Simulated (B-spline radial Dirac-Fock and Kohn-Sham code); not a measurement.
Energy-loss ionisation edge M3 of Np

System: the Np atom, [Rn] 5f4 6d1 7s2. The computed values come from an atomic code on a B-spline grid: the first Born approximation with generalised oscillator strengths from a Dirac-Hartree-Slater potential (longitudinal and transverse terms; continuum final states only, so no white lines or fine structure). The edge is taken at 4435.0 eV (tabulated value).

Input file task.json (cfg lists n, l and occupation; rrms is the nuclear radius in fm):

```json
{"items": [{
  "Z": 93,
  "q": 0,
  "cfg": [[1, 0, 2], [2, 0, 2], [2, 1, 6], [3, 0, 2], [3, 1, 6], [3, 2, 10], [4, 0, 2], [4, 1, 6], [4, 2, 10], [4, 3, 14], [5, 0, 2], [5, 1, 6], [5, 2, 10], [5, 3, 4], [6, 0, 2], [6, 1, 6], [6, 2, 1], [7, 0, 2]],
  "A": 237,
  "rrms": 5.7436,
  "do": "eels",
  "beams": [[60, 5], [80, 5], [80, 10], [80, 20], [80, 50], [80, 100], [100, 5], [100, 10], [100, 20], [120, 50], [120, 100], [200, 50], [300, 20], [300, 50]],
  "edges": {"M3": 4435.0}
}]}
```

Run with: `python xray2_run.py task.json out`

Partial cross sections σ(β, Δ) in barn, integrated over a window Δ above the edge and up to the collection semi-angle β, for parallel illumination:

```csv
E₀ (kV),β (mrad),Δ = 25 eV,Δ = 50 eV,Δ = 100 eV,Δ = 200 eV,Δ = 300 eV
60,5,0.0701,0.139,0.273,0.519,0.742
80,5,0.0966,0.191,0.374,0.713,1.02
80,10,0.373,0.740,1.45,2.76,3.95
80,20,1.32,2.62,5.13,9.80,14.0
80,50,4.84,9.71,19.2,36.9,53.1
80,100,9.03,18.4,36.8,71.3,103
100,5,0.124,0.245,0.478,0.910,1.30
100,10,0.471,0.933,1.82,3.48,4.97
100,20,?,?,?,?,?
120,50,5.29,10.6,21.0,40.6,58.6
120,100,8.57,17.6,35.1,68.4,99.4
200,50,5.55,11.2,22.2,43.0,62.3
300,20,3.08,6.12,12.0,23.2,33.6
300,50,5.68,11.5,22.9,44.5,64.6
```

Q: Give the row for 100 kV and 20 mrad.

A: 1.58 b for 25 eV, 3.14 b for 50 eV, 6.16 b for 100 eV, 11.8 b for 200 eV, 16.9 b for 300 eV.
